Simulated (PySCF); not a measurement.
Cl4SW (SMILES [S]=[W]([Cl])([Cl])([Cl])[Cl]), singlet, at a GFN2-xTB geometry (such geometries of metal compounds can be far from the true shape) (core potentials on W).

Input for PySCF:
```python
from pyscf import gto, scf, dft

mol = gto.M(
    atom='''
W     0.051366   -0.022134    0.054436
S     1.498232   -0.645604    1.587779
Cl   -1.460407    0.629305   -1.547694
Cl    0.273092    2.152599    0.491737
Cl    1.197788   -0.923650   -1.631637
Cl   -1.644164   -1.154279    0.956259
''',
    basis='def2-sv(p)',
    ecp={'W': 'def2-sv(p)'},
    charge=0,
    spin=0,
    verbose=4,
)

mf = dft.RKS(mol)
mf.xc = 'tpss'
mf.kernel()
mf.analyze()
```

Question: Estimate the number of basis functions that TPSS/def2-SV(P) in PySCF returns for this input.

Answer: 115

Question: Predict the nuclear repulsion energy from TPSS/def2-SV(P).

Answer: 711.4234 Eh

Question: Predict the HOMO-LUMO gap from TPSS/def2-SV(P).

Answer: 2.59 eV

Question: What is the computed total energy (TPSS/def2-SV(P))?

Answer: -2305.696910 Ha
